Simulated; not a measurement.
Input for Ga(H)(OH)2(OH2) (GaH5O3), SMILES O.[OH][GaH][OH] (of its parts, which are bonded in the computed structure), neutral, multiplicity 1, PBE-D3(BJ)/def2-SVP.

Input:
```yaml
crystal:
  periodic: [false, false, false]
  atoms:
    - {symbol: Ga, position_ang: [0.31182197, 0.36595875, -0.00000001]}
    - {symbol: H, position_ang: [1.74380292, 0.98194350, -0.00000000]}
    - {symbol: O, position_ang: [-0.72613369, 0.23129640, 1.48343598]}
    - {symbol: H, position_ang: [-0.44510915, 0.73367224, 2.25212974]}
    - {symbol: O, position_ang: [-0.72613370, 0.23129638, -1.48343598]}
    - {symbol: H, position_ang: [-0.44510916, 0.73367220, -2.25212974]}
    - {symbol: O, position_ang: [0.22829552, -1.74703494, 0.00000001]}
    - {symbol: H, position_ang: [-0.36414528, -1.75923593, -0.77480006]}
    - {symbol: H, position_ang: [-0.36414528, -1.75923591, 0.77480009]}
basis:
  gaussian:
    orbitals: def2-SVP
hamiltonian:
  xc: pbe
  dispersion: d3bj
relax: {f_tol: 0.002, max_steps: 200}
```

Log of the run:

```
WARN dft: RAYON_NUM_THREADS=1 ignored (pool sized by the plan → 1); use --threads N
Functional definition: PBE
integrals: 0.04 GiB planned
1074 factors; their error is unknown
mean field: 0.26 GiB planned
mean field evaluation 1: about -58561.1543 eV, gradient 9.6e1 eV
mean field evaluation 2: about -58472.3785 eV, gradient 2.2e2 eV
mean field evaluation 4: about -58575.5785 eV, gradient 2.2e1 eV
mean field evaluation 8: about -58576.4156 eV, gradient 5.5e-2 eV
mean field evaluation 16: about -58576.3792 eV, gradient 1.2e-5 eV
mean field -58576.37920122 eV, -2152.6422311489 hartree, gradient 6.4e-6 eV, S^2 0.000000; 0 other end points of the search recorded, 0 dependent functions left out
the calculation of the forces begins
reference -58576.37924129 eV, -2152.6422326216 hartree; 30, 30 occupied and 69, 69 virtual orbitals, 1074 factors
relax step   1: F+E_penalty+E_count = -58576.51203283 eV  Δ(F+E_penalty+E_count) = +0.000e0 eV  max|allowed force component| = 7.280e-1 eV/Å  Δτ_max = 0.0000 Å  (29 SCF iters, accepted)
these checks for a lower state are left out or cut short: starts, cluster_reference, orbital_swaps, neighbouring_geometries, increment
integrals: 0.04 GiB planned
1074 factors; their error is unknown
mean field: 0.26 GiB planned
mean field -58576.40354018 eV, -2152.6431255893 hartree, gradient 8.0e-5 eV, S^2 0.000000; 0 other end points of the search recorded, 0 dependent functions left out
the calculation of the forces begins
reference -58576.40358031 eV, -2152.6431270640 hartree; 30, 30 occupied and 69, 69 virtual orbitals, 1074 factors
relax step   2: F+E_penalty+E_count = -58576.53603991 eV  Δ(F+E_penalty+E_count) = -2.401e-2 eV  max|allowed force component| = 2.864e-1 eV/Å  Δτ_max = 0.0161 Å  (27 SCF iters, accepted)
these checks for a lower state are left out or cut short: starts, cluster_reference, orbital_swaps, neighbouring_geometries, increment
integrals: 0.04 GiB planned
1074 factors; their error is unknown
mean field: 0.26 GiB planned
mean field evaluation 32: about -58576.4127 eV, gradient 1.6e-5 eV
mean field -58576.41268187 eV, -2152.6434615402 hartree, gradient 1.6e-5 eV, S^2 0.000000; 0 other end points of the search recorded, 0 dependent functions left out
the calculation of the forces begins
reference -58576.41272203 eV, -2152.6434630159 hartree; 30, 30 occupied and 69, 69 virtual orbitals, 1074 factors
relax step   3: F+E_penalty+E_count = -58576.54535362 eV  Δ(F+E_penalty+E_count) = -9.314e-3 eV  max|allowed force component| = 1.016e-1 eV/Å  Δτ_max = 0.0422 Å  (28 SCF iters, accepted)
these checks for a lower state are left out or cut short: starts, cluster_reference, orbital_swaps, neighbouring_geometries, increment
integrals: 0.04 GiB planned
1074 factors; their error is unknown
mean field: 0.26 GiB planned
mean field -58576.41487453 eV, -2152.6435421188 hartree, gradient 1.1e-5 eV, S^2 0.000000; 0 other end points of the search recorded, 0 dependent functions left out
the calculation of the forces begins
reference -58576.41491464 eV, -2152.6435435928 hartree; 30, 30 occupied and 69, 69 virtual orbitals, 1074 factors
relax step   4: F+E_penalty+E_count = -58576.54778259 eV  Δ(F+E_penalty+E_count) = -2.429e-3 eV  max|allowed force component| = 9.806e-2 eV/Å  Δτ_max = 0.0254 Å  (28 SCF iters, accepted)
these checks for a lower state are left out or cut short: starts, cluster_reference, orbital_swaps, neighbouring_geometries, increment
integrals: 0.04 GiB planned
1074 factors; their error is unknown
mean field: 0.26 GiB planned
mean field -58576.41580629 eV, -2152.6435763605 hartree, gradient 8.9e-5 eV, S^2 0.000000; 0 other end points of the search recorded, 0 dependent functions left out
the calculation of the forces begins
reference -58576.41584638 eV, -2152.6435778338 hartree; 30, 30 occupied and 69, 69 virtual orbitals, 1074 factors
relax step   5: F+E_penalty+E_count = -58576.54915016 eV  Δ(F+E_penalty+E_count) = -1.368e-3 eV  max|allowed force component| = 9.659e-2 eV/Å  Δτ_max = 0.0479 Å  (27 SCF iters, accepted)
these checks for a lower state are left out or cut short: starts, cluster_reference, orbital_swaps, neighbouring_geometries, increment
integrals: 0.04 GiB planned
1074 factors; their error is unknown
mean field: 0.26 GiB planned
mean field -58576.41623250 eV, -2152.6435920233 hartree, gradient 8.9e-5 eV, S^2 0.000000; 0 other end points of the search recorded, 0 dependent functions left out
the calculation of the forces begins
reference -58576.41627260 eV, -2152.6435934971 hartree; 30, 30 occupied and 69, 69 virtual orbitals, 1074 factors
relax step   6: F+E_penalty+E_count = -58576.54949353 eV  Δ(F+E_penalty+E_count) = -3.434e-4 eV  max|allowed force component| = 6.350e-2 eV/Å  Δτ_max = 0.0081 Å  (26 SCF iters, accepted)
these checks for a lower state are left out or cut short: starts, cluster_reference, orbital_swaps, neighbouring_geometries, increment
integrals: 0.04 GiB planned
1074 factors; their error is unknown
mean field: 0.26 GiB planned
mean field -58576.41649037 eV, -2152.6436015001 hartree, gradient 8.8e-5 eV, S^2 0.000000; 0 other end points of the search recorded, 0 dependent functions left out
the calculation of the forces begins
reference -58576.41653045 eV, -2152.6436029731 hartree; 30, 30 occupied and 69, 69 virtual orbitals, 1074 factors
relax step   7: F+E_penalty+E_count = -58576.54981823 eV  Δ(F+E_penalty+E_count) = -3.247e-4 eV  max|allowed force component| = 1.564e-2 eV/Å  Δτ_max = 0.0061 Å  (26 SCF iters, accepted)
these checks for a lower state are left out or cut short: starts, cluster_reference, orbital_swaps, neighbouring_geometries, increment
integrals: 0.04 GiB planned
1074 factors; their error is unknown
mean field: 0.26 GiB planned
mean field -58576.41649538 eV, -2152.6436016842 hartree, gradient 7.2e-5 eV, S^2 0.000000; 0 other end points of the search recorded, 0 dependent functions left out
the calculation of the forces begins
reference -58576.41653546 eV, -2152.6436031569 hartree; 30, 30 occupied and 69, 69 virtual orbitals, 1074 factors
relax step   8: F+E_penalty+E_count = -58576.54983138 eV  Δ(F+E_penalty+E_count) = -1.315e-5 eV  max|allowed force component| = 1.641e-3 eV/Å  Δτ_max = 0.0010 Å  (19 SCF iters, accepted)
integrals: 0.04 GiB planned
1074 factors; their error is unknown
mean field: 0.26 GiB planned
mean field evaluation 64: about -58576.4543 eV, gradient 6.2e-2 eV
mean field -58576.41649538 eV, -2152.6436016842 hartree, gradient 7.2e-5 eV, S^2 0.000000; 1 other end points of the search recorded, 0 dependent functions left out
the calculation of the forces begins
reference -58576.41653546 eV, -2152.6436031569 hartree; 30, 30 occupied and 69, 69 virtual orbitals, 1074 factors
Total energy: -58576.54987145 eV, -2152.6485031644 hartree
Atom 0 at     0.314899     0.398479    -0.000000 Å, force     0.001012     0.001085    -0.000000 eV/Å
Atom 1 at     1.753211     1.020626     0.000000 Å, force    -0.000536    -0.000566    -0.000000 eV/Å
Atom 2 at    -0.770095     0.239068     1.474273 Å, force    -0.000306     0.000097     0.001641 eV/Å
Atom 3 at    -0.394303     0.623855     2.284962 Å, force    -0.000082    -0.000364    -0.000905 eV/Å
Atom 4 at    -0.770095     0.239068    -1.474273 Å, force    -0.000306     0.000097    -0.001641 eV/Å
Atom 5 at    -0.394303     0.623855    -2.284962 Å, force    -0.000082    -0.000364     0.000905 eV/Å
Atom 6 at     0.230966    -1.761096    -0.000000 Å, force     0.000374    -0.000666    -0.000000 eV/Å
Atom 7 at    -0.378568    -1.685761    -0.777768 Å, force    -0.000037     0.000341     0.000310 eV/Å
Atom 8 at    -0.378568    -1.685761     0.777768 Å, force    -0.000037     0.000341    -0.000310 eV/Å
Dipole moment:     0.224353    -0.036540    -0.000000 e Å
```

The calculation finished and met its thresholds.

Cost: very roughly 30 core-seconds.
